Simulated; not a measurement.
Reactions of AlBrClH2N (`[NH2][Al]([Cl])[Br]`).

Gas-phase electronic energies from the program, PBE0-D4/def2-TZVP geometries. CCSD(T)/CBS is the MP2 limit (def2-TZVPP, def2-QZVPP) plus CCSD(T) − MP2 in def2-TZVPP, frozen cores. This one scheme is used for every species. Functionals use def2-TZVPP. def2 core potentials past Kr. For Br, Ge, In, Mo, V outer-core shells are correlated without core-valence functions, which leaves a few kJ/mol of doubt a bond. Scalar relativity is left out up to krypton. One conformer a species, not always the lowest.

| reaction | PBE-D4 (eV) | r2SCAN-D4 (eV) |
| --- | --- | --- |
| `[NH2][Al]([Cl])[Br]` + `N[Si](N)(N)O` → `[NH2][Al]([NH2])[Cl]` + `N[Si](N)(O)Br` | 0.26 | 0.30 |
| `[NH2][Al]([Cl])[Br]` + `CO[SiH2]O[SiH3]` → `[SiH3][O][Al]([Cl])[Br]` + `CO[SiH2]N` | 0.03 | 0.03 |
| `[NH2][Al]([Cl])[Br]` + `[O]=[Mo](=[O])([F])[Cl]` → `[F][Al]([Cl])[Br]` + `[NH2][Mo](=[O])(=[O])[Cl]` | -0.34 | -0.34 |
| `[NH2][Al]([Cl])[Br]` + `FCN[SiH3]` → `[NH2][AlH][Br]` + `FCN[SiH2]Cl` | 0.49 | 0.55 |
| `[NH2][Al]([Cl])[Br]` + `[OH][Ge][Cl]` → `[Cl][Al]([Cl])[Br]` + `[NH2][Ge][OH]` | 0.20 | 0.17 |
| `[NH2][Al]([Cl])[Br]` + `[Cl][In]([Br])[Br]` → `[NH2][Al]([Cl])[Cl]` + `[Br][In]([Br])[Br]` | -0.20 | -0.21 |
| `[NH2][Al]([Cl])[Br]` + `CB(F)CCl` → `[CH3][Al]([NH2])[Br]` + `FB(Cl)CCl` | 0.71 | 0.79 |
| `[NH2][Al]([Cl])[Br]` + CH₄ → `[CH3][Al]([NH2])[Br]` + HCl | 1.59 | 1.69 |
| `[NH2][Al]([Cl])[Br]` + `[NH]=[V]([F])([F])[F]` → `[NH2][Al]([F])[Br]` + `[NH]=[V]([F])([F])[Cl]` | -0.10 | -0.12 |
| `[NH2][Al]([Cl])[Br]` + HCl → `[Cl][Al]([Cl])[Br]` + NH₃ | -0.62 | -0.63 |

Give the CCSD(T)/CBS values in the same order. (Best estimate.)

The calculation gave: 0.32, 0.03, -0.47, 0.55, 0.12, -0.21, 0.82, 1.67, -0.22, -0.62 eV.

Largest T1 diagnostic: 0.030, for `[NH]=[V]([F])([F])[Cl]`, so its coupled-cluster energy is less sure.

Wall-clock times of runs on species here (2 to 13 atoms): PBE-D4/def2-TZVPP single point (28 runs), 0.25 to 3.5 s each on 2 to 4 threads; r2SCAN-D4/def2-TZVPP single point (28 runs), 0.6 to 8.5 s each on 2 to 4 threads; PBE0-D4/def2-TZVP relaxation (28 runs), 0.65 s to 2.4 min each on 2 to 4 threads, plus one NVIDIA H100 GPU for one of the runs; PBE0-D4/def2-TZVP vibrational analysis (26 runs), 1.5 s to 3.3 min each on 2 to 4 threads. They ran on various AMD EPYC, Arm Neoverse and Intel Xeon processors (where recorded). Some hosts and some GPUs were shared, so the times are rough. The program was a development build.
